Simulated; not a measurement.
CH$_{3}$CuNO (charge +1), closed shell: harmonic vibrations of a pair.

The input file, in.yaml:

```yaml
crystal:
  periodic: [false, false, false]
  atoms:
    - {symbol: Cu, position_ang: [-0.241208, -0.380383, -2.711011]}
    - {symbol: N, position_ang: [0.209588, 0.693673, 0.656850]}
    - {symbol: C, position_ang: [-0.115682, -0.516447, 0.262510]}
    - {symbol: O, position_ang: [-0.271907, -0.887656, -0.910193]}
    - {symbol: H, position_ang: [0.363278, 1.445297, 0.001301]}
    - {symbol: H, position_ang: [0.313278, 0.896401, 1.639014]}
    - {symbol: H, position_ang: [-0.257247, -1.250984, 1.061528]}
basis:
  gaussian: {orbitals: def2-TZVP}
total_charge: 1
hamiltonian: {xc: pbe0, dispersion: d4}
phonons: {temperatures: {t_min: 298.15, t_max: 900, t_step: 200}}
```

Launched with

```bash
dft run in.yaml --threads 4 --pin off --events-out ev --progress --plain --max-ram 9574MiB
```

What the program printed:

```
Functional definition: PBE0
  name "PBE0"
  cite "Adamo & Barone, J. Chem. Phys. 110, 6158 (1999) doi:10.1063/1.478522"
  cite "Perdew, Burke & Ernzerhof, Phys. Rev. Lett. 77, 3865 (1996) doi:10.1103/PhysRevLett.77.3865"
  parent pbe
  parameter a = 0.25
  parameter kappa = 0.804
  parameter beta = 0.06672455060314922
  exchange = (1 - a)*pbe_x(kappa = kappa, mu = beta*pi^2/3) + a*exact_x
  correlation = pbe_c(beta = beta)
1160 factors; their error is unknown
mean field evaluation 1: about -49225.0537 eV, gradient 1.5e2 eV
mean field evaluation 2: about -48452.6256 eV, gradient 6.6e2 eV
mean field evaluation 4: about -49241.4826 eV, gradient 6.2e1 eV
mean field evaluation 8: about -49247.7701 eV, gradient 1.3e0 eV
mean field evaluation 16: about -49247.8174 eV, gradient 4.7e-4 eV
mean field -49247.81743351 eV, -1809.8239093118 hartree, gradient 1.6e-5 eV, S^2 0.000000; 0 other end points of the search recorded, 0 dependent functions left out
the calculation of the forces begins
reference -49247.81746366 eV, -1809.8239104200 hartree; 26, 26 occupied and 130, 130 virtual orbitals, 1160 factors
these checks for a lower state are left out or cut short: stability, starts, cluster_reference, orbital_swaps, neighbouring_geometries, increment
1160 factors; their error is unknown
Total energy: -49247.90507689 eV, -1809.8271301466 hartree
Atom 0 at    -0.241208    -0.380383    -2.711011 Å, force    -0.000001     0.000035    -0.000045 eV/Å
Atom 1 at     0.209588     0.693673     0.656850 Å, force    -0.000166     0.000243    -0.001228 eV/Å
Atom 2 at    -0.115682    -0.516447     0.262510 Å, force     0.000727    -0.000387    -0.000740 eV/Å
Atom 3 at    -0.271907    -0.887656    -0.910193 Å, force    -0.000069     0.000491     0.001191 eV/Å
Atom 4 at     0.363278     1.445297     0.001301 Å, force    -0.000102    -0.000188     0.000535 eV/Å
Atom 5 at     0.313278     0.896401     1.639014 Å, force     0.000077     0.000244     0.000256 eV/Å
Atom 6 at    -0.257247    -1.250984     1.061528 Å, force    -0.000465    -0.000438     0.000031 eV/Å
Dipole moment:     0.134050     0.485724     0.223429 e Å
Vibrations: 90.14 146.59 394.01 580.91 583.76 685.68 1068.81 1093.63 1365.68 1431.66 1641.26 1760.84 3118.41 3580.04 3700.87 cm⁻¹, zero-point energy 1.316855 eV

[the SCF lines of later steps are left out]
```

The run took about 76 s on 4 CPU threads of an Intel Xeon Platinum 8488C (shared host).
